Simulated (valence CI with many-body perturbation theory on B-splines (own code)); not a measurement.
Hyperfine factors and g values of Fl⁹⁺

Level of theory: valence CI with perturbative core correlation (CI+MBPT): five valence electrons over a frozen Dirac-Fock core [Rn] 5f14, a basis of 7 s, 7 p, 8 d, 6 f, 4 g, 1 h functions for each j, with the one-electron correlation potential Σ1 (screened to all orders), the two-electron term Σ2, the three-electron term Σ3, Breit, model QED; selected single and double excitations, second order for the rest, scaled by the run's own slope (own B-spline code, finite nucleus).

No measured levels were compared; by estimate terms of the open shell hold to 2 to 4 % of their energy, and close levels can change places. Among the levels kept, up to 1400 cm⁻¹ of a level comes from second order outside the variational space, and about a tenth of that is noise between levels of different J, which matters for small intervals. Excitations out of the core, of the other parity, are not computed and may begin above about 41.2 eV (a cautious bound); beyond it only levels of the ground parity were kept, without lifetimes. The start configuration was taken from a lighter ion of the sequence.

A/g_I is the dipole constant over the nuclear g factor μ/I (μ in nuclear magnetons, uniformly magnetised nucleus), B/Q the quadrupole constant per barn. Both hold the static response of the core; the bare values leave it out. Large factors of s and p1/2 electrons are usually good to 5 to 10 %; those of open d and f shells near neutrality can be off by tens of per cent, and small factors of p3/2, d and f electrons come from cancelling terms and can be off by a factor of two or in sign, in half-filled shells by more. B is blank for J = 1/2, where it vanishes, and for nearly pure S terms. Energies count from the lowest level.

Levels are named by their leading jj configuration (3d3/2^4 stands for four electrons in 3d with j = 3/2), which in mixed levels can hold well under half, so a name can repeat and another be missing. Letters in brackets count levels of one name in rising energy.

```
                       Level  E (cm⁻¹)      g  A/g_I (MHz)  A/g_I bare  B/Q (MHz/b)  B/Q bare
       (6d3/2^4 6d5/2) J=5/2       0.0  1.381        -3580        1700         4040      2710
 (6d3/2^3 6d5/2^2) J=5/2 [a]     32213  1.331        -2300         723         1710      1090
 (6d3/2^3 6d5/2^2) J=7/2 [a]     44854  1.169        -83.9        2130         5690      4840
 (6d3/2^3 6d5/2^2) J=3/2 [a]     45824  1.205         -701        3520         4140      3430
    (6d3/2^3 6d5/2^2) J=11/2     48431  1.123          166        3000         -967     -1610
     (6d3/2^3 6d5/2^2) J=9/2     51714  1.148         -122        2580         5230      4280
 (6d3/2^3 6d5/2^2) J=5/2 [b]     53157  1.148         -713        2220         41.9       272
     (6d3/2^3 6d5/2^2) J=1/2     54419  1.802         8510       13200                       
 (6d3/2^3 6d5/2^2) J=7/2 [b]     59437  1.081          254        2960        -5800     -5010
 (6d3/2^3 6d5/2^2) J=3/2 [b]     72049  0.793         3370        4580        -5200     -4400
 (6d3/2^2 6d5/2^3) J=5/2 [a]     76981  1.284        -1020         780          263      62.5
 (6d3/2^2 6d5/2^3) J=7/2 [a]     84667  1.221         -824        1900         78.5       134
    (6d3/2^2 6d5/2^3) J=11/2     87591  1.088          974        3010         35.2     -68.2
 (6d3/2^2 6d5/2^3) J=9/2 [a]     88353  1.150          728        3050         -657      -527
 (6d3/2^2 6d5/2^3) J=1/2 [a]     89062  0.555        10500       11900                       
 (6d3/2^2 6d5/2^3) J=3/2 [a]     92637  1.169          501        3120         93.2     -60.6
 (6d3/2^2 6d5/2^3) J=5/2 [b]     93447  1.002         1480        3120         -867      -604
    (6d3/2^2 6d5/2^3) J=13/2     94216  1.076          926        3180        -59.3      -118
 (6d3/2^2 6d5/2^3) J=7/2 [b]    101330  1.001         1700        3900          355       414
 (6d3/2^2 6d5/2^3) J=9/2 [b]    101510  1.113          642        2970          382       409
 (6d3/2^2 6d5/2^3) J=5/2 [c]    102980  1.049         2250        4130          685       465
          (6d3/2^4 7s) J=1/2    104370  2.497       339000      320000                       
 (6d3/2^2 6d5/2^3) J=3/2 [b]    105410  0.855         2980        4350          488       426
 (6d3/2^2 6d5/2^3) J=1/2 [b]    108860  1.831        -2210        4180                       
 (6d3/2^2 6d5/2^3) J=7/2 [c]    110040  1.047          981        3420         -920      -758
 (6d3/2^2 6d5/2^3) J=9/2 [c]    118680  1.107         1180        3410         1680      1740
   (6d3/2 6d5/2^4) J=5/2 [a]    129040  1.296         -592        2720        -1270      -969
 (6d3/2^2 6d5/2^3) J=3/2 [c]    130500  1.190         1060        3590        -1630     -1270
 (6d3/2^2 6d5/2^3) J=5/2 [d]    135030  1.120         2370        3060          874      1140
(6d3/2^3 6d5/2 7s) J=3/2 [a]    135070  1.741        99000       93900         1320       943
   (6d3/2 6d5/2^4) J=7/2 [a]    138870  1.188          203        2750        -6450     -5520
   (6d3/2 6d5/2^4) J=3/2 [a]    140820  1.011         6020        6490        -4350     -3740
      (6d3/2 6d5/2^4) J=11/2    143020  1.074         1180        3180          900      1540
       (6d3/2 6d5/2^4) J=9/2    147910  1.118         2360        4290        -6240     -5270
(6d3/2^3 6d5/2 7s) J=5/2 [a]    148530  1.472        55700       54600         4890      3880
    (6d3/2^3 6d5/2 7s) J=1/2    151250  1.199       -72800      -68000                       
   (6d3/2 6d5/2^4) J=5/2 [b]    152060  1.121         -152        2210          515       308
(6d3/2^3 6d5/2 7s) J=7/2 [a]    152090  1.180        16000       17500         4810      3550
    (6d3/2^3 6d5/2 7s) J=9/2    153050  1.245        42700       42400         -761     -1730
   (6d3/2 6d5/2^4) J=7/2 [b]    154300  1.074        10100       11400         6140      5010
```

Cost: the calculation behind this took 22 min of wall time on one thread of Intel Xeon at 2.3 GHz. The host was shared with other jobs.
